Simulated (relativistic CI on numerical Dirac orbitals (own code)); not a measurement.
Radial Dirac CI calculation of Lv¹⁰⁺.

Command:

```sh
python run_levels.py task.json out
```

Input:

```
atom Lv  Z=116  charge=10  electrons=106
nucleus A=293  rms_radius_fm=6.1226
hamiltonian dirac-coulomb  breit=on  qed=on  c_scale=1
orbitals kli  potential=per-configuration
slater_scale 1
correlation none
mixing on
grid step=0.0125 r_max=29.4
scf mixing=0.4 start=green max_iterations=150 tolerance=2e-08 node_fill=0.05
configurations
  [Rn] 5f14 6d5 7s
  [Rn] 5f14 6d5 7p
  [Rn] 5f14 6d4 7s2
end
```

Output:

```
SCF 1: [Rn] 5f14 6d5 7s
 iter      energy (Ha)   residual   last orbital (Ha)
    1    -51914.721698   5.97e+00     -9.29754
    2    -52143.513713   2.49e+00     -6.70120
    3    -52178.275491   4.54e-01     -5.46550
    4    -52179.518989   2.50e-01     -5.47493
    5    -52179.872464   4.46e-02     -5.35208
    6    -52179.868881   1.55e-02     -5.32567
    7    -52179.873819   4.01e-03     -5.32940
    8    -52179.875195   4.23e-04     -5.33135
    9    -52179.875121   1.04e-04     -5.33115
   10    -52179.875094   1.86e-06     -5.33108
   11    -52179.875094   7.66e-08     -5.33109
   12    -52179.875094   9.63e-09     -5.33109
SCF 2: [Rn] 5f14 6d5 7p
 iter      energy (Ha)   residual   last orbital (Ha)
    1    -51914.280372   5.96e+00     -6.81817
    2    -52142.471125   2.49e+00     -4.99814
    3    -52177.232002   4.54e-01     -4.15152
    4    -52178.453769   2.50e-01     -4.13797
    5    -52178.806727   4.48e-02     -4.05373
    6    -52178.805053   1.45e-02     -4.03407
    7    -52178.808977   4.85e-03     -4.03586
    8    -52178.810516   3.22e-04     -4.03701
    9    -52178.810474   8.78e-05     -4.03689
   10    -52178.810456   1.17e-06     -4.03685
   11    -52178.810456   6.56e-08     -4.03685
   12    -52178.810456   9.61e-09     -4.03685
SCF 3: [Rn] 5f14 6d4 7s2
 iter      energy (Ha)   residual   last orbital (Ha)
    1    -51916.661619   5.94e+00     -9.29754
    2    -52142.891397   2.49e+00     -6.72379
    3    -52177.564904   4.53e-01     -5.49383
    4    -52178.785688   2.49e-01     -5.50144
    5    -52179.126961   4.35e-02     -5.38151
    6    -52179.122711   1.48e-02     -5.35557
    7    -52179.127321   4.21e-03     -5.35901
    8    -52179.128826   3.74e-04     -5.36098
    9    -52179.128767   1.18e-04     -5.36081
   10    -52179.128736   1.79e-06     -5.36073
   11    -52179.128737   6.73e-08     -5.36073
   12    -52179.128737   9.40e-09     -5.36073
orbital energies (Ha): 5f5/2 -10.2243  5f7/2 -9.9103  6s -12.3513  6p1/2 -10.7004  6p3/2 -8.2596  6d3/2 -6.1503  6d5/2 -5.8793  7s -5.3311
configuration averages (Ha): Dirac-Coulomb, Breit, QED
  6d5 7s                      -52179.875094   92.075403   64.571501
  6d5 7p                      -52178.810456   92.074954   64.566798
  6d4 7s2                     -52179.128737   92.078765   64.578200
levels: no., configuration, term, J, E (cm-1), weight
   1 6d5 7s                 5P   3                0.0  0.33
   2 6d5 7s                 3F   2            17322.2  0.24
   3 6d5 7s                 7S   3            38322.7  0.36
   4 6d5 7s                 5G   2            54466.6  0.27
   5 6d5 7s                 5G   4            54800.8  0.32
   6 6d5 7s                 5G   6            59982.2  0.49
   7 6d5 7s                 5D   1            60814.9  0.36
   8 6d5 7s                 5G   5            61803.6  0.43
   9 6d5 7s                 5D   2            63039.1  0.22
  10 6d5 7s                 5G   3            66707.9  0.31
  11 6d5 7s                 1F   3            70545.9  0.21
  12 6d5 7s                 3G   5            75479.1  0.30
  13 6d5 7s                 3F   4            77072.5  0.42
  14 6d5 7s                 5P   1            77136.4  0.24
lowest total energy -52023.814275 Ha
end: converged
```
